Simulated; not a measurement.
Kinetic energies: the exact non-interacting value of the Kohn-Sham orbitals and orbital-free approximations, in hartree. Species: Og [Rn] 5f14 6d10 7s2 7p6; Se+ [Ar] 3d10 4s2 4p3; Ir41+ [Kr]; Pr48+ [Ne] 3s1; Ra+ [Rn] 7s1. All-electron calculation, non-relativistic Kohn-Sham, exchange-only LDA, spin-polarised, spherical densities, point nucleus. Program: a radial shooting solver on a logarithmic mesh with Libxc functionals. Every spin shell is full or empty, so the densities are truly spherical. Functionals are evaluated on that one density, not self-consistently.

functional           Og      Se+    Ir41+    Pr48+      Ra+
exact           46303.5  2394.77  15729.1  6597.26  23079.3
Thomas-Fermi      44415   2250.6    14932   6185.2    22049
von Weizsacker    14373   1131.2   6100.4   3595.6   7907.3
TF + vW           58788   3381.7    21033   9780.8    29957
TF + vW/9         46012   2376.2    15610   6584.7    22928
TF + vW/5         47289   2476.8    16152   6904.3    23631
LC94              46316   2394.5    15724   6629.2    23088
APBEK             46320   2396.4    15730   6634.2    23093
revAPBEK          46371   2401.7    15755   6653.9    23123
Perdew 92         46015   2376.5    15611   6585.5    22930
Thakkar           45890   2382.6    15612   6604.7    22896
LKT               52666   2927.2    18504   8406.9    26621
PG1               51243   2815.6    17902   8066.0    25838
DePristo-Kress    46203   2391.9    15696   6626.6    23036
Ernzerhof         46090   2384.7    15652   6629.0    22974

Cost: 5 timed runs behind this took 0.13 to 0.51 s of wall time each (median 0.25 s), on one thread (processor not recorded).
